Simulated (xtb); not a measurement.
Relaxation of H8O2Si3 (intended: SMILES O[SiH2][SiH2]O[SiH3]; all coordinates scaled by 1.20). Method: GFN2-xTB (xtb).

```bash
xtb start.xyz --gfn 2 --chrg 0 --uhf 0 --ohess vtight --cycles 600 --iterations 500
```

```xyz
13

O     -0.838365     2.279274    -3.207510
Si     0.141173     2.219765    -1.396946
Si    -0.146048    -0.208434    -0.302296
O      0.839316    -0.250204     1.510849
Si     0.554621    -2.150683     2.263707
H     -1.987058     2.151157    -2.931516
H     -0.540094     3.435871    -0.314692
H      1.856669     2.548328    -1.645469
H      0.542118    -1.406937    -1.402045
H     -1.869236    -0.520300    -0.071263
H      1.245665    -3.353884     1.170611
H     -1.167187    -2.464683     2.502674
H      1.368510    -2.279141     3.823733
```

Output:

```
   -------------------------------------------------
          |                Calculation Setup                |
           -------------------------------------------------

          program call               : xtb start.xyz --gfn 2 --chrg 0 --uhf 0 --ohess vtight --cycles 600 --iterations 500
          coordinate file            : start.xyz


molecular fragmentation (1/2 indicates fragments):
1111111212112
# atoms in fragment 1/2:    10     3
 fragment masses (1/2) :      121.30        3.02
CMA distance (Bohr)    :   1.747
constraining FC (au)   :  0.0500

           -------------------------------------------------
          |                 G F N 2 - x T B                 |
           -------------------------------------------------

        Reference                      10.1021/acs.jctc.8b01176
      * Hamiltonian:
        H0-scaling (s, p, d)           1.850000    2.230000    2.230000
        zeta-weighting                 0.500000
      * Dispersion:
        s8                             2.700000
        a1                             0.520000
        a2                             5.000000
        s9                             5.000000
      * Repulsion:
        kExp                           1.500000    1.000000
        rExp                           1.000000
      * Coulomb:
        alpha                          2.000000
        third order                    shell-resolved
        anisotropic                    true
        a3                             3.000000
        a5                             4.000000
        cn-shift                       1.200000
        cn-exp                         4.000000
        max-rad                        5.000000


          ...................................................
          :                      SETUP                      :
          :.................................................:
          :  # basis functions                  46          :
          :  # atomic orbitals                  43          :
          :  # shells                           21          :
          :  # electrons                        32          :
          :  max. iterations                   500          :
          :  Hamiltonian                  GFN2-xTB          :
          :  restarted?                      false          :
          :  GBSA solvation                  false          :
          :  PC potential                    false          :
          :  electronic temp.          300.0000000     K    :
          :  accuracy                    1.0000000          :
          :  -> integral cutoff          0.2500000E+02      :
          :  -> integral neglect         0.1000000E-07      :
          :  -> SCF convergence          0.1000000E-05 Eh   :
          :  -> wf. convergence          0.1000000E-03 e    :
          :  Broyden damping             0.4000000          :
          :  net charge                          0          :
          :  unpaired electrons                  0          :
          ...................................................

 iter      E             dE          RMSdq      gap      omega  full diag
   1    -17.0007531 -0.170008E+02  0.900E+00    3.65       0.0  T
   2    -17.2154959 -0.214743E+00  0.277E+00    3.33       1.0  T
   3    -17.2247775 -0.928161E-02  0.299E+00    3.48       1.0  T
   4    -17.2432216 -0.184442E-01  0.109E+00    3.43       1.0  T
   5    -17.2385631  0.465853E-02  0.124E+00    3.51       1.0  T
   6    -17.2438631 -0.529994E-02  0.426E-01    3.46       1.0  T
   7    -17.2443624 -0.499299E-03  0.202E-01    3.47       1.0  T
   8    -17.2445881 -0.225788E-03  0.543E-02    3.48       1.0  T
   9    -17.2445417  0.464686E-04  0.894E-02    3.48       1.0  T
  10    -17.2445893 -0.476036E-04  0.334E-02    3.48       1.0  T
  11    -17.2445973 -0.804882E-05  0.816E-03    3.48       3.4  T
  12    -17.2445976 -0.293123E-06  0.166E-03    3.48      16.7  T
  13    -17.2445976  0.493820E-09  0.965E-04    3.48      28.7  T
  14    -17.2445976 -0.525375E-08  0.318E-04    3.48      87.2  T

   *** convergence criteria satisfied after 14 iterations ***

         #    Occupation            Energy/Eh            Energy/eV
      -------------------------------------------------------------
         1        2.0000           -0.7198825             -19.5890
       ...           ...                  ...                  ...
        10        2.0000           -0.4306691             -11.7191
        11        2.0000           -0.4254950             -11.5783
        12        2.0000           -0.4205840             -11.4447
        13        2.0000           -0.4176309             -11.3643
        14        2.0000           -0.4172687             -11.3545
        15        2.0000           -0.4065822             -11.0637
        16        2.0000           -0.3742323             -10.1834 (HOMO)
        17                         -0.2462343              -6.7004 (LUMO)
[...]
           -------------------------------------------------

      molecular mass/u    :      124.3188320
   center of mass at/Å    :        0.0235270       0.0878799      -0.1101843
  moments of inertia/u·Å² :        0.6130563E+02   0.5735138E+03   0.6162738E+03
rotational constants/cm⁻¹ :        0.2749769E+00   0.2939359E-01   0.2735413E-01

 * 12 selected distances

     #   Z          #   Z                                           value/Å
     1   8 O        2  14 Si                                      1.6347645
     2  14 Si       3  14 Si                                      2.2946879 (max)
     3  14 Si       4   8 O                                       1.6261534
     4   8 O        5  14 Si                                      1.6152025
     1   8 O        6   1 H                                       0.9519487 (min)
     2  14 Si       7   1 H                                       1.4755675
     2  14 Si       8   1 H                                       1.4637571
     3  14 Si       9   1 H                                       1.4717412
     3  14 Si      10   1 H                                       1.4768780
     5  14 Si      11   1 H                                       1.4614338
     5  14 Si      12   1 H                                       1.4619214
     5  14 Si      13   1 H                                       1.4601388

 * 4 distinct bonds (by element types)

   Z      Z             #   av. dist./Å        max./Å        min./Å
   1 H    8 O           1     0.9519487     0.9519487     0.9519487
   1 H   14 Si          7     1.4673483     1.4768780     1.4601388
   8 O   14 Si          3     1.6253735     1.6347645     1.6152025
  14 Si  14 Si          1     2.2946879     2.2946879     2.2946879

           -------------------------------------------------
          |               Frequency Printout                |
           -------------------------------------------------
 projected vibrational frequencies (cm⁻¹)
eigval :       -0.00    -0.00    -0.00     0.00     0.00     0.00
eigval :      -19.36    32.90    40.90    64.59   126.87   186.08
eigval :      246.38   359.17   467.81   477.07   569.11   581.27
eigval :      615.86   617.27   628.60   705.82   754.13   770.74
eigval :      782.56   788.60   795.12   820.50   843.96   874.12
eigval :     1096.21  2110.74  2136.35  2172.58  2247.16  2255.68
eigval :     2267.97  2284.42  3688.66
 reduced masses (amu)
   1: 22.14   2: 22.01   3: 22.34   4: 21.57   5: 20.17   6: 21.41   7:  3.22   8: 16.45
   9: 18.97  10: 14.53  11: 18.81  12: 18.44  13:  3.70  14:  3.15  15:  9.74  16: 22.74
  17: 18.52  18:  3.24  19:  2.13  20:  6.38  21:  3.38  22:  3.91  23:  4.38  24:  2.44
  25:  2.32  26:  4.28  27:  2.65  28:  5.08  29:  3.72  30: 18.46  31: 17.84  32:  2.00
  33:  1.89  34:  1.72  35:  1.82  36:  2.13  37:  2.07  38:  1.32  39:  1.89
 IR intensities (km·mol⁻¹)
   1:  0.02   2:  0.24   3:  0.13   4:  0.02   5:  0.61   6:  0.47   7:  0.10   8:  1.74
   9:  0.77  10:  1.33  11:  5.24  12:  2.63  13:125.56  14: 45.59  15:  0.78  16:  0.88
  17:  0.62  18: 13.84  19: 38.66  20: 50.94  21: 89.19  22:964.01  23:238.20  24:204.20
Molecule has no symmetry elements
It seems to be the C1 point group
  25: 25.48  26:110.49  27:657.45  28:304.71  29: 66.44  30:157.65  31:614.36  32:266.23
  33:331.93  34:295.07  35:146.90  36:560.12  37:397.05  38:112.12  39: 11.00
 Raman intensities (Ä⁴*amu⁻¹)
   1:  0.00   2:  0.00   3:  0.00   4:  0.00   5:  0.00   6:  0.00   7:  0.00   8:  0.00
   9:  0.00  10:  0.00  11:  0.00  12:  0.00  13:  0.00  14:  0.00  15:  0.00  16:  0.00
  17:  0.00  18:  0.00  19:  0.00  20:  0.00  21:  0.00  22:  0.00  23:  0.00  24:  0.00
  25:  0.00  26:  0.00  27:  0.00  28:  0.00  29:  0.00  30:  0.00  31:  0.00  32:  0.00
  33:  0.00  34:  0.00  35:  0.00  36:  0.00  37:  0.00  38:  0.00  39:  0.00
 output can be read by thermo (or use thermo option).
 writing <g98.out> molden fake output.
 recommended (thermochemical) frequency scaling factor: 1.0
           -------------------------------------------------
          |             Thermodynamic Functions             |
           -------------------------------------------------

c1  symmetry found (for desy threshold:  0.10E+00) used in thermo
 inverting freq            1   19.364446293723205

          ...................................................
          :                      SETUP                      :
          :.................................................:
          :  # frequencies                          33      :
          :  # imaginary freq.                       0      :
          :  linear?                             false      :
          :  only rotor calc.                    false      :
          :  symmetry                               c1      :
          :  rotational number                       1      :
          :  scaling factor                  1.0000000      :
          :  rotor cutoff                   50.0000000 cm⁻¹ :
          :  imag. cutoff                  -20.0000000 cm⁻¹ :
          :.................................................:

    mode    ω/cm⁻¹     T·S(HO)/kcal·mol⁻¹    T·S(FR)/kcal·mol⁻¹   T·S(vib)
   ------------------------------------------------------------------------
       1     19.36    -1.99710 (  2.20%)    -1.33694 ( 97.80%)    -1.35147
       2     32.90    -1.68347 ( 15.79%)    -1.18018 ( 84.21%)    -1.25963
       3     40.90    -1.55488 ( 30.92%)    -1.11579 ( 69.08%)    -1.25156
       4     64.59    -1.28557 ( 73.58%)    -0.98052 ( 26.42%)    -1.20497
       5    126.87    -0.89236 ( 97.64%)    -0.78062 (  2.36%)    -0.88973
       6    186.08    -0.67577 ( 99.48%)    -0.66718 (  0.52%)    -0.67573
       7    246.38    -0.52364 ( 99.83%)    -0.58403 (  0.17%)    -0.52374
   ------------------------------------------------------------------------

   temp. (K)  partition function   enthalpy   heat capacity  entropy
                                   cal/mol     cal/K/mol   cal/K/mol   J/K/mol
 298.15  VIB  0.208E+05             4761.844     26.330     30.846
         ROT  0.356E+06              888.752      2.981     28.381
         INT  0.739E+10             5650.597     29.311     59.228
         TR   0.134E+28             1481.254      4.968     40.349
         TOT                        7131.8508    34.2791    99.5761   416.6265

       T/K    H(0)-H(T)+PV         H(T)/Eh          T*S/Eh         G(T)/Eh
   ------------------------------------------------------------------------
    298.15    0.113653E-01    0.852430E-01    0.473118E-01    0.379312E-01
   ------------------------------------------------------------------------

         :::::::::::::::::::::::::::::::::::::::::::::::::::::
         ::                  THERMODYNAMIC                  ::
         :::::::::::::::::::::::::::::::::::::::::::::::::::::
         :: total free energy         -17.517295352956 Eh   ::
         ::.................................................::
         :: total energy              -17.555226517895 Eh   ::
         :: zero point energy           0.073877670562 Eh   ::
         :: G(RRHO) w/o ZPVE           -0.035946505623 Eh   ::
         :: G(RRHO) contrib.            0.037931164939 Eh   ::
         :::::::::::::::::::::::::::::::::::::::::::::::::::::
imag cut-off (cm-1) :    5.00
 found            1  significant imaginary frequency
 writing imag mode distorted coords to xtbhess.xyz
 for further optimization.

optimized geometry written to: xtbopt.xyz


           -------------------------------------------------
          | TOTAL ENERGY              -17.555226517895 Eh   |
          | TOTAL ENTHALPY            -17.469983519718 Eh   |
          | TOTAL FREE ENERGY         -17.517295352956 Eh   |
          | GRADIENT NORM               0.000140500626 Eh/α |
          | HOMO-LUMO GAP               4.228225882381 eV   |
           -------------------------------------------------
```

Outcome: the intended bonds are there; not proven a minimum (small imaginary modes left: 19i cm⁻¹). Another start of this set ends 15.5 kcal/mol lower at this level (H6OSi2 + H2OSi, closest contact Si···O 2.33 Å; C1). Bonds are judged by distance (1.2 times the sum of covalent radii, 1.32 for bridging hydrogen, 1.5 where pieces are held stiffly; atoms across a flat four-ring of two O, N, S or halogen bridges, and doubly bridged s-block atoms, are not joined).
